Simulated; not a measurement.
Ideal-gas functions of CH₅FGa₂, SMILES `[F][GaH][CH2][GaH2]` at 298.15 K and 1 bar, from a frequency run at PBE0-D4/def2-TZVP.

Molar mass 175.5 g/mol, point group Cs (symmetry number 1), electronic degeneracy 1, moments of inertia 73.361, 311.7, 374.193 u Å². Harmonic wavenumbers (cm⁻¹, unscaled): 63, 174, 231, 366, 411, 423, 505, 533, 612, 619, 644, 685, 742, 852, 882, 1372, 1963, 1963, 2036, 3082, 3145.

Use S(trans) = R[1.5 ln M + 2.5 ln T − 1.1517]; rotational temperatures θ = 24.2544 K / I; S(rot) = R[ln(√π/σ · √(T³/θAθBθC)) + 1.5]; for each mode x = 1.438777 ν̃/T, S = R[x/(eˣ − 1) − ln(1 − e⁻ˣ)] and H = RT x/(eˣ − 1); 1 cm⁻¹ = 0.0119627 kJ/mol; R = 8.31446 J/(mol·K).

Problem. By hand: the entropy, in J/(mol·K).

Solution. Translation 173.3. Rotation: θ = 0.3306, 0.0778, 0.0648 K, giving 114.9. Vibration, mode by mode: 18.25, 10.01, 7.83, 4.59, 3.86, 3.69, 2.70, 2.43, 1.80, 1.75, 1.59, 1.36, 1.09, 0.71, 0.63, 0.08, 0.01, 0.01, 0.00, 0.00, 0.00, in all 62.4. Electronic 0.0. Sum 350.6 J/(mol·K).

Problem. By hand: H − E and G − E in kJ/mol, counted from the electronic energy.

Solution. Zero-point energy ½ × 21303 × 0.0119627 = 127.4; thermal vibration 10.7; translation, rotation and pV give 4 RT = 9.9. H − E = 148.0 kJ/mol, and G − E = 148.0 − 298.15 × 350.6/1000 = 43.5 kJ/mol.

Vibration gives 18 % of the entropy, 18.2 J/(mol·K) of it from the mode under 150 cm⁻¹: soft modes count most, and the harmonic formula is weakest for them. The sum counts one conformer and one mirror image; others add a mixing term.

Wall-clock times of runs on this molecule (9 atoms): PBE0-D4/def2-TZVP relaxation, 33 s; PBE0-D4/def2-TZVP vibrational analysis, 2.3 min. They ran on 4 threads of Arm Neoverse V1. The hosts were shared with other jobs. The program was a development build.
